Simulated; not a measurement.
Reaction (formal loss of a carbene): `C[O][GeH]([CH3])[SeH]` → `[CH2]` (triplet) + `C[O][GeH2][SeH]`

Calculated with an electronic-structure code (gas phase, PBE0-D4/def2-TZVP geometries, no zero-point term in ΔE). CCSD(T)/CBS adds triple-zeta CCSD(T) − MP2 to the extrapolated MP2 energy (def2 sets, frozen cores). This one scheme is used for every species. Functionals use def2-TZVPP. Triplets are unrestricted, without spin–orbit coupling. For Ge, Se outer-core shells are correlated without core-valence functions, which leaves a few kJ/mol of doubt a bond. Scalar relativity is left out up to krypton. Each species was taken in one conformer, which may not be the lowest.

| species | PBE-D4 energy (Eh) |
| --- | --- |
| `C[O][GeH]([CH3])[SeH]` | -4634.05431 |
| `[CH2]` (triplet) | -39.10563 |
| `C[O][GeH2][SeH]` | -4594.76638 |

(1) Work out ΔE.

Largest T1 diagnostic among the species: 0.011.

## Answers

(1) ΔE = (-39.10563) + (-4594.76638) − (-4634.05431) = 0.18230 Eh = +478.6 kJ/mol. CCSD(T)/CBS gives +476.9 kJ/mol.

In def2-TZVPP, CCSD(T) changes the Hartree–Fock value by +144.9 kJ/mol (the triples alone add +12.1 kJ/mol) and MP2 changes it by +161.0 kJ/mol. The D4 term adds +12.9 kJ/mol with B3LYP and +7.2 kJ/mol with PBE0; it sums over pairs of atoms, weighted by their polarisabilities, and B3LYP, whose exchange is more repulsive, gets the larger term.

B3LYP here is the variant with VWN-RPA as its local correlation; programs differ in this.

Wall times of runs on species here (3 to 13 atoms): PBE0-D4/def2-TZVP vibrational analysis, 1.9 s on 2 threads; PBE0-D4/def2-TZVP relaxation (3 runs), 2.4 to 52 s each on 2 threads, plus one NVIDIA H100 GPU for 2 of the runs. The processor was AMD EPYC 7R13. The hosts and some GPUs were shared with other jobs. The program was a development build.
